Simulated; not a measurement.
Reaction (formal exchange of groups at a B–C bond): `C=CB(Cl)Cl` + `CC(C)CCC(C)C` → `CC(C)CB(Cl)Cl` + `C=CCC(C)C`

Calculated with an electronic-structure code (gas phase, PBE0-D4/def2-TZVP geometries, no zero-point term in ΔE). CBS: MP2 limit from def2 TZ/QZ plus the TZ coupled-cluster correction, frozen cores. One conformer a species, not always the lowest.

```tsv
species	CCSD(T)/CBS(def2) energy (Eh)
`C=CB(Cl)Cl`	-1022.33002
`CC(C)CCC(C)C`	-315.28928
`CC(C)CB(Cl)Cl`	-1102.08625
`C=CCC(C)C`	-235.53031
```

(1) Work out ΔE.

Largest T1 diagnostic among the species: 0.012.

Results:

(1) ΔE = (-1102.08625) + (-235.53031) − (-1022.33002) − (-315.28928) = 0.00274 Eh = +7.2 kJ/mol.

In def2-TZVPP, CCSD(T) changes the Hartree–Fock value by −3.5 kJ/mol (the triples alone add +0.2 kJ/mol) and MP2 changes it by −4.9 kJ/mol.

Wall times of runs on species here: PBE0-D4/def2-TZVP vibrational analysis (2 runs), 90 s to 2.6 min each. They ran on 2 to 4 threads of AMD EPYC 7R13 or Arm Neoverse V1, plus one NVIDIA H100 GPU for one of the runs. Shared hosts and GPUs; development build.
